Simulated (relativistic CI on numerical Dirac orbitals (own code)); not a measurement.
One change at a time: Lr XXIX

Base calculation: Dirac-Coulomb-Breit CI, KLI orbitals optimised for each configuration, a model potential for QED, unscaled Slater integrals.

Configurations in the expansion (outside the closed core [Kr] 4d10 4f14): 5s2 5p6 5d7, 5s2 5p6 5d6 5f, 5s2 5p5 5d8, 5s2 5p4 5d9, 5s2 5p6 5d6 6s, 5s2 5p6 5d6 5g, 5s 5p6 5d8, 5s2 5p6 5d6 6p, 5s2 5p6 5d5 5f 6s, 5s2 5p6 5d5 6s2, 5p6 5d9, 5s2 5p6 5d6 6d, 5s2 5p6 5d5 6p2, 5s 5p5 5d9, 5s2 5p6 5d6 7s, 5s 5p6 5d6 6s2. Levels of other configurations are missing.

The lowest level and the first level of each name with at least 55 % of one term (blank where a level has no safe partner in the second run):

```
               Level  Base (cm⁻¹)  Shift (cm⁻¹)
  5s2 5p6 5d7 4F_9/2            0             0
  5s2 5p6 5d7 4F_7/2       166853          -367
  5s2 5p6 5d7 4P_5/2       191274         +2395
 5s2 5p6 5d7 2H_11/2       205394          -278
  5s2 5p6 5d7 2F_7/2       216635         +3019
  5s2 5p6 5d7 2F_5/2       223634         +4904
  5s2 5p6 5d7 2D_3/2       262703         +8338
  5s2 5p6 5d7 4F_5/2       350909          +818
  5s2 5p6 5d7 2H_9/2       374779           +85
5s2 5p5 5d8 4G°_11/2      1257202         -3141
```

At this charge energies of transitions that change n are usually good to better than 1 %, and those within a shell (Δn = 0) to a few per cent. Terms inside the open d or f shell come out 10 to 20 % too wide with unscaled integrals.

(1) One thing was changed in a second run, which moved the levels as shown. Which?
A. Breit term removed
B. only the first 3 configurations
C. QED terms removed

Answers

(1) B. Only the first 3 configurations. With fewer configurations the levels that remain lose their mixing partners.

LS names give the leading component of a level, which can be under half, so a name can repeat, a term be missing and a line seem to break the LS rules.

Time and hardware: of two timed runs behind this, the shorter took 0.29 s of wall time and the longer 1.7 s, on one thread (processor not recorded).
